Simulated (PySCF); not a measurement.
Spin states and ions at one geometry of [Ra(NH3)]2+

PySCF 2.14.0, RKS B3LYP, Ra CRENBL with ECP78, N def2-SVP, H def2-SVP; non-relativistic Hamiltonian with scalar-relativistic core potentials where named; density fitting; no spin-orbit coupling; singlets restricted, open shells unrestricted. The geometry is relaxed for charge +2, singlet, vacuum:

```xyz
5

Ra    0.0000    0.0000   -0.2128
N     0.0000    0.0000    2.6518
H     0.9314    0.0000    3.0926
H    -0.4657    0.8066    3.0926
H    -0.4657   -0.8066    3.0926
```

Energies count from the relaxed state; an electron taken off or put on is at rest in vacuum. Charges and spins are Mulliken's.

**Question.** Order these states by energy, lowest first.
A. charge +3, doublet, vacuum
B. charge +2, triplet, vacuum
C. charge +1, doublet, vacuum
D. charge +2, singlet, vacuum

**Answer.** C (-9.11 eV), D (0.00 eV), B (7.51 eV), A (21.40 eV).

**Question.** How do charge and spin on the first atom follow?

**Answer.** 
```
                     state  spin squared  charge on Ra1 (e)  spin on Ra1 (e)  dipole about the centre of mass (D)
charge +2, singlet, vacuum          0.00               1.81             0.00                                 2.67
charge +2, triplet, vacuum          2.00               1.10             0.93                                 8.91
charge +3, doublet, vacuum          0.75               1.99             0.03                                12.69
charge +1, doublet, vacuum          0.75               0.85             0.99                                 3.18
```

With an electron taken off (doublet) the charges change, summed by element, by Ra +0.18 e, N +0.43 e, H +0.39 e. The vertical ionisation energy is 21.40 eV, against −ε(HOMO) = 18.09 eV of the relaxed state. The level lies 3.3 eV too high, as is usual for semilocal functionals and global hybrids, which keep a self-interaction error.

With an electron put on (doublet) the charges change, summed by element, by Ra -0.95 e, N +0.04 e, H -0.09 e. The vertical electron affinity is 9.11 eV, against −ε(LUMO) = 10.79 eV of the relaxed state.

Open shells may have lower solutions than those found.

Timing: 6 timed runs behind this (inputs of 5 atoms) needed 0.6 to 8.1 s of wall time each (median 2 s), on 2 threads of Arm Neoverse V2. The hosts were shared with other jobs.
